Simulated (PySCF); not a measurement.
Species: C₄H₆GeO.
Cartesian coordinates in Å at the PBE0-D3(BJ)/def2-SVP level; atoms count from 1:
```
atom  x, y, z in Å
Ge1    2.1101    0.0671   -0.0844
C2     0.1876    0.0217    0.1063
C3    -0.6405    0.1331    1.1924
C4    -1.9771    0.0154    0.7029
C5    -1.8617   -0.1553   -0.6446
O6    -0.5677   -0.1536   -1.0115
H7     2.5314    1.2317   -0.9971
H8     2.6202   -1.2514   -0.6910
H9     2.6952    0.2622    1.3231
H10   -0.3269    0.2815    2.2240
H11   -2.9010    0.0533    1.2760
H12   -2.5879   -0.2866   -1.4431
```

The calculation used TDDFT CAM-B3LYP/def2-SVPD, vertical, gas phase, core orbitals frozen in the response in PySCF. The CAM-B3LYP/def2-SVPD calculation is non-relativistic and has no spin–orbit coupling, an omission that weighs most on germanium.

Each state is given a Gaussian of 0.5 eV full width at half maximum, with ε(max) = 2.175×10⁸ f / Δν̃ (Δν̃ the width in cm⁻¹). The width is an assumption, not a result. The curve ends short of the highest state used, and states not computed would add to its high-energy end.

| E (eV) | ε (L mol⁻¹ cm⁻¹) |
| --- | --- |
| 5.23 | 36 |
| 5.26 | 58 |
| 5.30 | 108 |
| 5.33 | 167 |
| 5.36 | 255 |
| 5.40 | 432 |
| 5.43 | 628 |
| 5.47 | 1001 |
| 5.50 | 1388 |
| 5.54 | 2079 |
| 5.57 | 2752 |
| 5.61 | 3875 |
| 5.64 | 4894 |
| 5.68 | 6478 |
| 5.71 | 7810 |
| 5.74 | 9229 |
| 5.78 | 11179 |
| 5.81 | 12610 |
| 5.85 | 14354 |
| 5.88 | 15456 |
| 5.92 | 16538 |
| 5.95 | 16999 |
| 5.99 | 17097 |
| 6.02 | 16778 |
| 6.06 | 15865 |
| 6.09 | 14867 |
| 6.13 | 13223 |
| 6.16 | 11836 |
| 6.19 | 10392 |
| 6.23 | 8478 |
| 6.26 | 7118 |
| 6.30 | 5476 |
| 6.33 | 4404 |
| 6.37 | 3205 |
| 6.40 | 2476 |
| 6.44 | 1713 |
| 6.47 | 1279 |
| 6.51 | 852 |
| 6.54 | 623 |
| 6.57 | 456 |
| 6.61 | 307 |
| 6.64 | 237 |
| 6.68 | 186 |
| 6.71 | 171 |

Question: Where are the band maxima, and which computed states make them?

Answer: 207 nm (5.98 eV), ε about 17000, made up of S1 (100%) (ε in L mol⁻¹ cm⁻¹; maxima over ε = 5, shares over 10%). The states used: S1 5.98 eV (f 0.317); S2 6.37 eV (f 0.0027); S3 6.87 eV (f 0.0005); S4 6.92 eV (f 0.0000); S5 7.21 eV (f 0.016); S6 7.31 eV (f 0.0094).

Question: What would ε be at 5.98 eV, the highest of these maxima, with half the width (0.25 eV)?

Answer: About 34200 L mol⁻¹ cm⁻¹ against 17100, a factor of about 2.00; a lone state at its own centre would give exactly 2.

Question: On this curve, what absorbance would a 10⁻⁵ mol/L sample give at 193 nm over a 1 cm path?

Answer: 193 nm is 6.424 eV, where ε is about 2000 L mol⁻¹ cm⁻¹, so A = ε c l ≈ 0.02 (Beer–Lambert, with the gas-phase spectrum and the assumed width).

Question: Coming from long wavelengths, where does ε first pass 100 L mol⁻¹ cm⁻¹?

Answer: At about 234 nm (5.30 eV), 0.68 eV below S1.

Time and hardware: the TDDFT CAM-B3LYP/def2-SVPD run behind this (12 atoms in its input) took 63 s (wall time) on one thread (processor not recorded).
